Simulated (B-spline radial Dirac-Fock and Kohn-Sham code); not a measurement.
# Ra⁵⁺: scattering cross sections and density moments

System: radium as Ra⁵⁺ in the configuration [Xe] 4f14 5d10 6s2 6p3.

Input file task.json (cfg lists n, l and occupation; rrms is the nuclear radius in fm):

```json
{"items": [{
  "Z": 88,
  "q": 5,
  "cfg": [[1, 0, 2], [2, 0, 2], [2, 1, 6], [3, 0, 2], [3, 1, 6], [3, 2, 10], [4, 0, 2], [4, 1, 6], [4, 2, 10], [4, 3, 14], [5, 0, 2], [5, 1, 6], [5, 2, 10], [6, 0, 2], [6, 1, 3]],
  "A": 226,
  "rrms": 5.7211,
  "do": ["scatter"],
  "s": [0.0, 0.08, 0.1, 0.12, 0.15, 0.18, 0.22, 0.26, 0.32, 0.39, 0.47, 0.56, 0.68, 0.82, 0.99, 1.2, 1.45, 1.76, 2.12, 2.56, 3.1, 3.74, 4.52],
  "pz": [0, 0.1, 0.15, 0.21, 0.31, 0.45, 0.66, 0.96, 1.4, 2.0, 3.0, 4.3, 6.3, 9.2, 13.0, 20.0, 28.0, 42.0, 61.0, 88.0, 130.0],
  "hv_scatter": [5000, 10000, 17479.3, 50000, 100000, 200000, 500000, 1000000]
}]}
```

Run with: `python xray_run.py task.json out`

Model: relativistic Hartree-Fock (Dirac-Fock) wave functions, averaged over the configuration. Program: a radial atomic solver.

| Quantity | Value |
| --- | --- |
| Sum of ⟨r⟩ | 40.55 bohr |
| Sum of ⟨r²⟩ | 40.49 bohr² |
| Sum of ⟨1/r⟩ | 725.20 per bohr |
| Langevin diamagnetic susceptibility | -32.1 × 10⁻⁶ cm³/mol |
| Lamb shielding (α²/3)Σ⟨1/r⟩ | 12870 ppm |

Coherent scattering is the Thomson cross section weighted by f₀², without anomalous dispersion; incoherent scattering is Klein-Nishina weighted by S. The Lamb formula is the non-relativistic shielding expression. Electron correlation is left out.

| hν (keV) | coherent (b) | incoherent (b) | incoherent per electron (b) |
| --- | --- | --- | --- |
| 5 | 3157 | 7.147 | 0.0861 |
| 10 | 1969 | 13.78 | 0.166 |
| 17.4793 | 1120 | 20.57 | 0.248 |
| 50 | 270.2 | 31.77 | 0.383 |
| 100 | 88.26 | 33.80 | 0.407 |
| 200 | 26.23 | 30.90 | 0.372 |
| 500 | 4.841 | 23.31 | 0.281 |
| 1000 | 1.274 | 17.32 | 0.209 |

Incoherent scattering overtakes coherent scattering between 100 and 200 keV.

Values without a named source are computed, but for edge energies of neutral atoms, which are taken from tables.
